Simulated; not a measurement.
PBE-D3(BJ) against PBE0-D3(BJ) for TiH4, multiplicity 1. Each level is taken at its own relaxed geometries (where no basis is named, def2-TZVP; correlated levels with the program's default frozen cores; DFT functionals carry a dispersion term only where D3 is named).

The structure compared is the lowest at PBE0-D3(BJ) among those that both levels reach and that pass the checks made (modes over 15 cm⁻¹, clear bonding, no singlet with degenerate open orbitals and, where defined, T1 under 0.022 for singlets or 0.03 for open shells and <S²> within 0.1 of the pure value). Its geometry at PBE0-D3(BJ):

```xyz
5

Ti     0.0000     0.0000     0.0000
H      0.0000     0.0000     1.6935
H      1.5966     0.0000    -0.5645
H     -0.7983     1.3827    -0.5645
H     -0.7983    -1.3827    -0.5645
```
Charge 0, spin multiplicity 1.

```
quantity                                                                                                                                     HF  PBE-D3(BJ)  PBE0-D3(BJ)  MP2/6-31G*    MP2
----------------------------------------------------------------------------------------------------------------------------------------  -----  ----------  -----------  ----------  -----
four-coordinate with largest angles of 122° and 122° (C4v) above tetrahedral (Td) [sorted bond angles differing by up to 33°] (kcal/mol)      -         ___         21.7        24.6   23.0
mean Ti–H bond (Å)                                                                                                                        1.692         ___        1.693       1.712  1.685
highest mode (cm⁻¹)                                                                                                                        1946         ___         1809        1765   1866
harmonic zero-point energy (kcal/mol)                                                                                                     14.64         ___        13.99       13.99  14.41
```

### Question
Estimate the withheld PBE-D3(BJ) values from the levels shown.

### Answer

- four-coordinate with largest angles of 122° and 122° (C4v) above tetrahedral (Td) [sorted bond angles differing by up to 33°] (kcal/mol), PBE-D3(BJ): 20.2
- mean Ti–H bond (Å), PBE-D3(BJ): 1.709
- highest mode (cm⁻¹), PBE-D3(BJ): 1726
- harmonic zero-point energy (kcal/mol), PBE-D3(BJ): 13.58

PBE-D3(BJ) − PBE0-D3(BJ): four-coordinate with largest angles of 122° and 122° (C4v) above tetrahedral (Td) [sorted bond angles differing by up to 33°] (kcal/mol) -1.5; mean Ti–H bond (Å) +0.016; highest mode (cm⁻¹) -84; harmonic zero-point energy (kcal/mol) -0.41.

A dash: that level gave no like point that passes the checks.

Energy differences are electronic, without zero-point terms. The ab initio and DFT runs are restricted. Only some starts were tried; other isomers or loose complexes may lie lower. Modes are matched by rank, not by symmetry. CCSD(T) was run as well, but none of its ends passes the checks.

PBE0-D3(BJ) is itself an approximate functional, so these are differences between two approximations. Differences are taken before rounding.
Like structures have the same bonds, angles within 12° and torsions within 30°; open shells and d-metal species must also agree within 0.045 Å and 12 % in the top mode, and such a diatomic may not be both longer by over 0.015 Å and stiffer by over 3 % at one level, to screen out the grossest mismatches of electronic state.
MP2/6-31G*, MP2: Frozen core orbitals: 5, fewer than the noble-gas cores hold.
Bonds are judged by distance (1.2 times the sum of covalent radii, 1.32 for bridging hydrogen, 1.5 where pieces are held stiffly; atoms across a flat four-ring of two O, N, S or halogen bridges, and doubly bridged s-block atoms, are not joined).
